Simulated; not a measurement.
Values are calculated unless marked as measured or tabulated.
Ti20+, 2 electrons, occupied as [He].

Level of theory: scalar-relativistic Kohn-Sham, PBE, spin-unpolarised, spherical densities, point nucleus (a radial shooting solver on a logarithmic mesh with Libxc functionals).

Energy parts (hartree):
total: -473.17328
kinetic: 479.22312
electron-nucleus: -966.25401
Hartree: 27.28429
exchange-correlation: -13.42668

Orbitals (lengths in bohr, moments of r in powers of bohr):
orbital  occ.  eigenvalue (hartree)      <r^4>     <r^2>
1s          2             -224.7888  0.0001027  0.006359
2s          0             -53.32241    0.01439   0.09343
2p          0             -52.01542   0.009102   0.06954

The highest occupied level is 1s at -6116.8 eV. Summed over all electrons, <r^2> = 0.01272 bohr^2, which gives a Langevin (diamagnetic) susceptibility term of -0.0101 x 10^-6 cm^3/mol. The density falls to 0.001 e/bohr^3 at r = 0.36 bohr. For comparison, the ionisation energy in NIST's Atomic Spectra Database is 6249.0 eV (theoretical). In exact Kohn-Sham theory the highest level is minus the ionisation energy, but local and semilocal functionals leave it too shallow, through self-interaction and a potential that decays too fast; potentials with the right tail come closer.

Time and hardware: the run behind this needed 0.02 s (wall time) on one thread (processor not recorded).
